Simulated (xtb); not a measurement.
Intended: CaCl2, singlet, geometry from GFN2-xTB (such geometries of metal compounds can be far from the true shape), atoms displaced at random by about 0.06 Å a coordinate, xtb with GFN2-xTB.

Here is a job for xtb.
```
$ xtb mol.xyz --gfn 2 --chrg 0 --uhf 0 --opt --cycles 2 --json

# file mol.xyz
3

Ca     0.10907963    -0.72923858     0.04384037
Cl     1.27034413     0.86070129    -1.36867449
Cl    -1.53261955     0.21691498     1.43506296
```

Output, abridged:

```
                  HL-Gap            0.0888893 Eh            2.4188 eV
             Fermi-level           -0.3731919 Eh          -10.1551 eV

     #   Z          covCN         q      C6AA      α(0)
     1  20 Ca       1.392     0.652   271.855    48.979
     2  17 Cl       0.696    -0.326   109.215    15.984
     3  17 Cl       0.696    -0.326   109.210    15.983

 Mol. C6AA /au·bohr⁶  :       1301.636968
 Mol. C8AA /au·bohr⁸  :     106006.602647
 Mol. α(0) /au        :         80.945388

Wiberg/Mayer (AO) data.
largest (>0.10) Wiberg bond orders for each atom

 ---------------------------------------------------------------------------
     #   Z sym  total        # sym  WBO       # sym  WBO       # sym  WBO
 ---------------------------------------------------------------------------
     1  20 Ca   1.947 --     3 Cl   0.974     2 Cl   0.973
     2  17 Cl   1.147 --     1 Ca   0.973     3 Cl   0.174
     3  17 Cl   1.147 --     1 Ca   0.974     2 Cl   0.174
 ---------------------------------------------------------------------------

Topologies differ in total number of bonds
Writing topology from bond orders to xtbtopo.mol

molecular dipole:
                 x           y           z       tot (Debye)
 q only:        0.321      -1.528      -0.018
   full:        0.333      -1.587      -0.018       4.122
molecular quadrupole (traceless):
                xx          xy          yy          xz          yz          zz
 q only:       -2.416      -1.569       4.811       6.795       1.373      -2.396
  q+dip:       -3.026      -1.987       6.111       6.960       1.426      -3.085
   full:       -3.107      -2.048       6.229       8.148       1.681      -3.121

optimized geometry written to: xtbopt.xyz

           -------------------------------------------------
          | TOTAL ENERGY               -9.658168227111 Eh   |
          | GRADIENT NORM               0.000468953012 Eh/α |
          | HOMO-LUMO GAP               2.418801570801 eV   |
           -------------------------------------------------

normal termination of xtb
```

Task: Diagnose this run.

Result: --cycles 2 stops the optimiser early. The run doesn't converge: `*** FAILED TO CONVERGE GEOMETRY OPTIMIZATION IN 2 ITERATIONS ***`. Mend: leave the default.
```diff
-$ xtb mol.xyz --gfn 2 --chrg 0 --uhf 0 --opt --cycles 2 --json
+$ xtb mol.xyz --gfn 2 --chrg 0 --uhf 0 --opt --json
```
The mended run converges to -9.65817 Eh.
